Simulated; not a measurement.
```yaml
crystal:
  periodic: [false, false, false]
  atoms:
    - {symbol: Ti, position_ang: [0.345821, -1.505916, 0.397216]}
    - {symbol: Ti, position_ang: [1.265984, 0.655129, 0.662243]}
    - {symbol: Ti, position_ang: [-0.486334, 0.622849, -0.981356]}
    - {symbol: Ti, position_ang: [-1.160711, 0.024610, 1.431001]}
    - {symbol: S, position_ang: [1.800789, 0.245612, -1.333132]}
    - {symbol: S, position_ang: [-1.721134, -1.563529, -0.281733]}
    - {symbol: S, position_ang: [-0.661537, 2.217747, 0.458743]}
basis:
  gaussian: {orbitals: def2-TZVPD}
total_charge: 1
magnetization: {spin_polarized: false, initial_magnetization: 3}
hamiltonian: {xc: {name: wB97X-V}}
scf: {omitted_lower_state_checks: [starts]}
output: {forces: true}
```

```sh
$ dft run in.yaml --threads 4 --pin off --events-out ev --progress --plain --max-ram 6963MiB
```

(1) Does this run fit into the memory that it is given?

Answers

(1) No. It has 330 basis functions, and the program plans for 8 GiB where 7 GiB are given.

Run time: the run behind this (7 atoms in its input) lasted 6.5 s of wall time on 4 threads of Arm Neoverse V2. The host was shared, so the time is rough. The program was a development build.
